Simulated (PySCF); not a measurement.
Two species compared at the same levels of theory.

First species: C2H9FSSi2.
Z-matrix (Å and degrees, GFN2-xTB geometry), rows numbered from 1:
```
C 
C   1  1.5172
F   2  1.3984  1  108.86
Si  2  1.9233  1  114.42  3  -120.13
S   4  2.1330  2  110.22  1    54.02
Si  5  2.1696  4  104.45  2    52.11
H   1  1.0889  2  110.68  3   -54.50
H   1  1.0865  2  109.23  3  -174.58
H   1  1.0882  2  110.50  3    65.89
H   2  1.0956  1  110.01  3   114.09
H   4  1.4584  2  107.46  1   174.30
H   4  1.4536  2  109.33  1   -61.01
H   6  1.4547  5  108.12  4   -78.39
H   6  1.4542  5  101.51  4   163.32
H   6  1.4543  5  107.88  4    44.01
```

Second species: C₂H₉FSSi₂.
InChI=1S/C2H9FSSi2/c1-4-6(3)5-2/h6H,5H2,1-2H3/t6-/m0/s1

Levels: wB97X-D/def2-SVPD for dipole moment, HOMO energy, LUMO energy, HOMO–LUMO gap, static isotropic polarisability and electronic spatial extent ⟨r²⟩ about the centre of nuclear charge; TDDFT wB97X-D/def2-SVPD for lowest singlet excitation; TDA wB97X-D/def2-SVPD for lowest triplet excitation (Tamm–Dancoff); GFN2-xTB for rotational constant A and rotational constant C. Geometries: GFN2-xTB. Each structure is a single optimised conformer of the isolated species, non-relativistic unless stated; the electronic structure was computed with PySCF and density fitting.

The conformers computed, where there is a choice (atom-mapped SMILES and torsion angles):
- `[CH3:1][C@H:2]([F:3])[SiH2:4][S:5][SiH3:6]`: C1–C2–Si4–S5 54°, C2–Si4–S5–Si6 52°
- `[CH3:1][SiH2:2][Si@@H:3]([F:4])[S:5][CH3:6]`: C1–Si2–Si3–F4 61°, Si2–Si3–S5–C6 -165°

```tsv
property	column X	column Y
dipole moment	1.32 D	1.38 D
HOMO energy	-8.79 eV	-9.09 eV
LUMO energy	1.05 eV	1.42 eV
HOMO–LUMO gap	9.84 eV	10.51 eV
lowest singlet excitation	5.40 eV	6.08 eV
lowest triplet excitation (Tamm–Dancoff)	5.02 eV	5.72 eV
static isotropic polarisability	101.2 au	98.0 au
electronic spatial extent ⟨r²⟩ about the centre of nuclear charge	1491 bohr²	1210 bohr²
rotational constant A	3.857 GHz	2.282 GHz
rotational constant C	0.785 GHz	1.068 GHz
```

(1) Which column belongs to which species?

(2) How does each property change from the first species to the second?

## Answers

(1) Column X is the second species and column Y the first. The first has 15 atoms and 74 electrons, the second 15 and 74.

(2) dipole moment -0.06 D; HOMO energy +0.30 eV; LUMO energy -0.37 eV; HOMO–LUMO gap -0.67 eV; lowest singlet excitation -0.68 eV; lowest triplet excitation (Tamm–Dancoff) -0.70 eV; static isotropic polarisability +3.2 au; electronic spatial extent ⟨r²⟩ about the centre of nuclear charge +281 bohr²; rotational constant A +1.575 GHz; rotational constant C -0.283 GHz.

On the first: No computed singlet falls in the visible range (750 to 380 nm, 1.65 to 3.26 eV); S1 lies 2.82 eV above its blue end. The principal polarisabilities are 87.5, 95.6 and 110.8 au; their mean is the isotropic value.

On the second: The principal polarisabilities are 81.1, 92.7 and 129.8 au; their mean is the isotropic value. The polarisability is 15.00 Å³ as a volume (1 au = 0.148185 Å³), or 1.37 au for each of the 74 electrons.

Of two timed runs behind this (TDDFT wB97X-D/def2-SVPD; inputs of 15 atoms), the shorter needed 39 s of wall time and the longer 64 s, on one thread of Arm Neoverse N1 or Arm Neoverse V2. The hosts were shared, so the times are rough.
